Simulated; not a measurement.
Numerical settings for neutral flerovium, [Rn] 5f14 6d10 7s2 7p2. Method: scalar-relativistic Kohn-Sham, BLYP, spin-polarised, spherical densities, point nucleus; open shells are filled with parallel spins first (spin-orbit coupling, left out, can overturn this in heavy ions); computed with a radial shooting solver on a logarithmic mesh with Libxc functionals. The defaults (mesh step 0.008 in ln r, mesh end at 40 bohr or more with all orbitals vanishing there, Anderson mixing 0.5 over 9 steps, residual threshold near 1e-9 with the energy settled to 1e-9 hartree or 1e-11 of itself, here a cap of 53 iterations) give E = -49437.813 hartree and 7p at -3.430 eV in 15 iterations. Run on one thread of a shared host, so times are rough (Arm Neoverse N1): 0.57 s of CPU time, 0.57 s wall, 15 iterations on 2728 mesh points. Changes against that run (0 stands for a change within the tolerance of the run):

| setting | iterations | converged | E (mhartree) | e(7p) (meV) | CPU (s) |
|---|---|---|---|---|---|
| mesh step in ln r 0.12 | 4 | no | diverged | - | 0.03 |
| mesh step in ln r 0.03 | 15 | yes | +0.0538 | 0 | 0.19 |
| mesh step in ln r 0.05 | 15 | yes | +1.23 | 0 | 0.13 |
| mesh end (bohr) 400 | 15 | yes | 0 | 0 | 0.57 |
| mesh end (bohr) 3 | 14 | level above zero | +3.38e+03 | +3.5e+04 | 0.45 |
| residual threshold 1e-16 | 53 | no | 0 | 0 | 0.97 |
| residual threshold 0.1 | 10 | yes | 0 | 0 | 0.44 |
| mixing 2.5 | 15 | yes | 0 | 0 | 0.62 |
| linear mixing, mixing 0.05 | 53 | no | -590 | -184 | 2 |
| linear mixing, mixing 0.5 | 31 | yes | 0 | 0 | 0.95 |
| mixing history 3 | 17 | yes | 0 | 0 | 0.62 |
| iteration cap 5 | 5 | no | +10.8 | -45.8 | 0.24 |

Settled on a wrong energy, with an occupied level pushed above zero by the early mesh end: mesh end (bohr) 3 (+3.38 hartree). Apart from these: settings that end as converged yet miss the energy by more than 1 mhartree: mesh step in ln r 0.05 (+0.00123 hartree). A mesh that ends early acts as a hard wall.
